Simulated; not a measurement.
Trial structure: Al2H4O3 (intended: SMILES [OH][Al]([OH])[O][AlH2]), every atom displaced at random, sigma 0.30 A.

```xyz
9

O     -1.3258     1.5018     0.6175
Al    -0.5601    -0.0792    -0.2697
O     -1.6726    -1.2204     0.0050
O      0.6778     0.2761    -1.4424
Al     1.7092    -0.0098     0.0268
H     -2.7702     1.3798     0.1916
H     -2.0213    -1.3263     0.6249
H      2.7774    -1.6778    -0.0293
H      3.1854     1.1557     0.2757
```
Charge 0, spin multiplicity 1.

### Question
Does this structure survive relaxation with B3LYP (VWN5)/def2-TZVP, restricted, and what comes out?

### Answer
After 39 energy evaluations the energy has fallen by 1041.2 kJ/mol and the intended bonds are there. Against the start: No longer counted as bonds: Al2–Al5 (2.29 → 3.36 Å). Newly counted as bonds: O1–H6 (1.51 → 0.96 Å), Al5–H8 (1.98 → 1.58 Å), Al5–H9 (1.90 → 1.58 Å). The end point (C2v): minimum.

Final geometry:
Bond lengths (Å): O1–Al2 1.697, O1–H6 0.957, Al2–O3 1.697, Al2–O4 1.674, O3–H7 0.957, O4–Al5 1.684, Al5–H8 1.577, Al5–H9 1.578; angles (°): Al2–O1–H6 124.7, O1–Al2–O3 123.8, O1–Al2–O4 118.1, O3–Al2–O4 118.1, Al2–O3–H7 124.8, Al2–O4–Al5 179.6, O4–Al5–H8 118.6, O4–Al5–H9 118.6, H8–Al5–H9 122.9.

Another start of this set ends 3.43 kJ/mol lower at this level (same bonds; that end against this one: sorted bond angles differing by up to 8°; Cs). Bonds are judged by distance (1.2 times the sum of covalent radii, 1.32 for bridging hydrogen, 1.5 where pieces are held stiffly; atoms across a flat four-ring of two O, N, S or halogen bridges, and doubly bridged s-block atoms, are not joined).
